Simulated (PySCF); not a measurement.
## What settings do to a single point of Eu(CH3)3

The sound run of Eu(CH3)3 (singlet in the valence; each metal's 4f electrons, 6 of them, lie in its core potential, out of spins and levels) uses PySCF 2.14.0, RKS TPSS, Eu lcecp-1-SVP with ECP52, C def2-SVP, H def2-SVP; non-relativistic Hamiltonian with scalar-relativistic core potentials where named; density fitting; no spin-orbit coupling, grid (50, 194), threshold 1e-8 Eh and 55 cycles, at the relaxed geometry:

```xyz
13

Eu    0.0000    0.0000   -0.8855
C     2.2341    0.0022    0.0415
H     3.0345    0.2970   -0.6753
H     2.3071    0.7129    0.8945
H     2.5191   -0.9969    0.4382
C    -1.1190    1.9336    0.0415
H    -1.7744    2.4795   -0.6753
H    -1.7709    1.6416    0.8945
H    -0.3962    2.6800    0.4382
C    -1.1151   -1.9359    0.0415
H    -1.2601   -2.7764   -0.6753
H    -0.5362   -2.3544    0.8945
H    -2.1229   -1.6831    0.4382
```

There Eu1 has a Mulliken charge of 1.04 e and the dipole about the centre of mass is 4.54 D. Each run below changes one thing and starts from free metal ions and neutral atoms unless it says otherwise; with 55 cycles, smearing, a level shift and second-order steps follow where DIIS fails, and their cycles count. Energy shifts count from the sound run. On f atoms grids over 110 angular points are at least (60, 302).

```tsv
change	outcome	cycles	energy shift (eV)	largest force component (eV/Å)	charge on Eu1 (e)	dipole about the centre of mass (D)
charge changed by +1, spin kept, limit 72 cycles	refused	–	–	–	–	–
H3 put 0.8 Å from Eu1, limit 98 cycles	converged	16	38.23	140.43	1.07	3.50
threshold 1e-05	converged	6	0.0000	0.02	1.04	4.53
all coordinates × 1.05	converged	8	0.59	1.36	1.08	4.95
```

**Question.** How does the run with this change end: start from a density of up to 30 smeared cycles (not counted)?

**Answer.** outcome converged, cycles 7, energy shift (eV) 0.0000, largest force component (eV/Å) 0.02, charge on Eu1 (e) 1.04, dipole about the centre of mass (D) 4.54.

Unsound on purpose, so not properties of the compound: H3 put 0.8 Å from Eu1, limit 98 cycles.

Forces carry noise of the integration grid, about 0.01 to 0.03 eV/Å.

No frequency check is given that shows the relaxed geometry to be a minimum. An lcecp potential fixes the number of 4f electrons, so in runs with it no electron can move into or out of that shell.

Time and hardware: 6 of the runs behind this (PySCF; inputs of 13 atoms) took 7 s to 2.2 min of wall time each (median 9.7 s), on 2 threads of Intel Xeon 6975P-C (Granite Rapids). The hosts were shared with other jobs.
